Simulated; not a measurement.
The numbers below are computed, except where a source is named.
All-electron atom: Rg I in [Hg] 5f14 6p5 6d10 7s1 7d1 (a chosen configuration; the ground configuration is not known).

Level of theory: scalar-relativistic Kohn-Sham, SOGGA, spin-unpolarised, spherical densities, finite nucleus; Fermi nuclear charge, rms radius 6.05 fm (estimated from 0.836 A^(1/3) + 0.57 fm) (a radial shooting solver on a logarithmic mesh with Libxc functionals).

Energy parts (eV):
| part | energy |
|---|---|
| total | -1245407.15 |
| kinetic | 1634810.46 |
| electron-nucleus | -3306642.45 |
| Hartree | 444371.79 |
| exchange-correlation | -17946.95 |

Orbitals (lengths in bohr, moments of r in powers of bohr):
1s: occ. 2; eigenvalue (eV) -187432.8; <r^4> 6.602e-08
2s: occ. 2; eigenvalue (eV) -37985.75; <r^4> 8.086e-06
2p: occ. 6; eigenvalue (eV) -28739.45; <r^4> 9.646e-06
3s: occ. 2; eigenvalue (eV) -10154.94; <r^4> 0.0002876
3p: occ. 6; eigenvalue (eV) -7684.776; <r^4> 0.0004214
3d: occ. 10; eigenvalue (eV) -6153.266; <r^4> 0.0003394
4s: occ. 2; eigenvalue (eV) -2885.287; <r^4> 0.005381
4p: occ. 6; eigenvalue (eV) -2085.674; <r^4> 0.008664
4d: occ. 10; eigenvalue (eV) -1502.934; <r^4> 0.01055
4f: occ. 14; eigenvalue (eV) -957.5301; <r^4> 0.009660
5s: occ. 2; eigenvalue (eV) -743.0870; <r^4> 0.07847
5p: occ. 6; eigenvalue (eV) -477.6323; <r^4> 0.1429
5d: occ. 10; eigenvalue (eV) -266.5719; <r^4> 0.2474
6s: occ. 2; eigenvalue (eV) -135.7269; <r^4> 1.406
5f: occ. 14; eigenvalue (eV) -73.2780; <r^4> 0.6429
6p: occ. 5; eigenvalue (eV) -65.3335; <r^4> 3.651
7s: occ. 1; eigenvalue (eV) -14.3752; <r^4> 62.15
6d: occ. 10; eigenvalue (eV) -14.0295; <r^4> 20.89
7d: occ. 1; eigenvalue (eV) -0.6920; <r^4> 24100

The highest occupied level is 7d at -0.692 eV. The density falls to 0.001 e/bohr^3 at r = 4.07 bohr. The electron density at the nucleus is 3.69e+07 e/bohr^3 (large components only).

Run time: the run behind this took 0.23 s of wall time on one thread (processor not recorded).
